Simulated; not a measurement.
Reactions of `[CH3][SnH]([OH])[Cl]`.

Gas-phase electronic energies from the program, PBE0-D4/def2-TZVP geometries. CCSD(T)/CBS adds triple-zeta CCSD(T) − MP2 to the extrapolated MP2 energy (def2 sets, frozen cores). This one scheme is used for every species. def2 core potentials past Kr. For Sn outer-core shells are correlated without core-valence functions, which leaves a few kJ/mol of doubt a bond. Each species was taken in one conformer, which may not be the lowest.

**Question.** Order these by ΔE at CCSD(T)/CBS, lowest first. (Best estimate.)
A. `[CH3][SnH]([OH])[Cl]` → CH₄ + `[OH][Sn][Cl]`
B. `[CH3][SnH]([OH])[Cl]` + NH₃ → `[NH2][SnH]([OH])[Cl]` + CH₄
C. `[CH3][SnH]([OH])[Cl]` + acetylene → `C#[C][SnH]([CH3])[Cl]` + H₂O
D. `[CH3][SnH]([OH])[Cl]` + `C=N` → `C=[N][SnH]([CH3])[OH]` + HCl
E. `[CH3][SnH]([OH])[Cl]` + CH₃OH → `C[O][SnH]([OH])[Cl]` + CH₄
F. `[CH3][SnH]([OH])[Cl]` + H₂O → `[CH3][SnH]([OH])[OH]` + HCl
G. `[CH3][SnH]([OH])[Cl]` + silanol → `[CH3][SnH]([Cl])[O][SiH3]` + H₂O
H. `[CH3][SnH]([OH])[Cl]` + HCl → `[OH][SnH]([Cl])[Cl]` + CH₄

**Answer.** H (-98.3 kJ/mol), A (-44.7 kJ/mol), E (-35.7 kJ/mol), G (-23.6 kJ/mol), B (-13.8 kJ/mol), C (+7.7 kJ/mol), F (+73.7 kJ/mol), D (+102.2 kJ/mol).

Largest T1 diagnostic: 0.017, for `[OH][Sn][Cl]`.

Wall times of runs on species here: PBE0-D4/def2-TZVP vibrational analysis (14 runs), 0.8 s to 2.5 min each. They ran on 2 to 4 threads of various AMD EPYC and Arm Neoverse processors (where recorded), plus one NVIDIA H100 GPU for one of the runs. Some shared hosts and GPUs; development build.
